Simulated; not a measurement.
(H2In-mu-OEt)2 (C4H14In2O2), relaxed as a singlet with RKS PBE-D4/def2-SVP, starting from the GFN2-xTB geometry. Force threshold 0.03 eV/Å.

In the def2 sets In takes a core potential; there is no spin–orbit coupling.

Start:

```xyz
22

In    0.823    0.854    1.438
H     1.344   -0.552    2.203
H     0.851    2.474    1.889
O    -1.234    0.428    0.793
C    -2.203   -0.294    1.527
C    -2.928   -1.304    0.648
In   -1.070    0.684   -1.368
H    -1.143   -0.738   -2.267
H    -1.605    2.250   -1.669
O     1.026    0.860   -0.736
C     2.163    0.549   -1.516
C     3.178   -0.260   -0.719
H    -1.701   -0.819    2.358
H    -2.931    0.411    1.958
H    -3.435   -0.775   -0.165
H    -3.661   -1.859    1.230
H    -2.204   -1.999    0.216
H     1.843   -0.027   -2.400
H     2.630    1.482   -1.866
H     4.043   -0.501   -1.335
H     3.502    0.324    0.148
H     2.714   -1.184   -0.366
```

```
         step  energy (eV)  largest force component (eV/Å)  SCF passes
            1  -18802.1810                           0.764          21
            2  -18802.3112                           0.335          19
            3  -18802.3340                           0.125          20
            4  -18802.3371                           0.074          18
            5  -18802.3391                           0.031          20
 6 (rejected)  -18802.3376                           0.175          18
            7  -18802.3405                           0.044          19
            8  -18802.3408                           0.087          19
            9  -18802.3415                           0.069          20
           10  -18802.3429                           0.008          20
           11  -18802.3442                           0.044          19
13 (rejected)  -18802.3354                           0.245          20
           15  -18802.3467                           0.026          18
           17  -18802.3487                           0.041          19
           19  -18802.3531                           0.133          18
           21  -18802.3580                           0.364          19
           23  -18802.3771                           0.131          19
           25  -18802.3944                           0.293          19
           27  -18802.4124                           0.183          19
           29  -18802.4226                           0.232          20
           31  -18802.4312                           0.077          20
           33  -18802.4343                           0.054          21
           35  -18802.4357                           0.029          21
```

Force components are those of the run's own axes.

End:

```tsv
atom	x (Å)	y (Å)	z (Å)
In1	1.008	-0.503	1.394
H2	1.579	-2.075	1.819
H3	1.114	1.096	2.064
O4	-1.082	-0.766	0.737
C5	-2.122	-0.016	1.359
C6	-3.492	-0.494	0.898
In7	-0.826	-0.661	-1.451
H8	-0.862	-2.282	-2.041
H9	-1.452	0.876	-1.960
O10	1.247	-0.303	-0.789
C11	2.002	0.778	-1.325
C12	3.458	0.702	-0.883
H13	-2.041	-0.137	2.465
H14	-2.012	1.077	1.152
H15	-3.618	-0.345	-0.197
H16	-4.301	0.071	1.402
H17	-3.626	-1.571	1.117
H18	1.953	0.736	-2.439
H19	1.566	1.764	-1.027
H20	4.052	1.528	-1.323
H21	3.543	0.786	0.222
H22	3.912	-0.260	-1.191
```

By distances, no bond broke or formed. The bond that changes most is In1–H3, from 1.68 to 1.74 Å (atoms count from 1).

The force fell under the threshold at step 10, but the optimiser went on and released 0.093 eV more. No frequencies were taken in this run, so the end may be a saddle point.

Run time 85 s (2 threads of AMD EPYC 7R13 on a shared host and a share (18 GiB) of an NVIDIA H100 80GB HBM3), peak host memory 0.85 GiB.
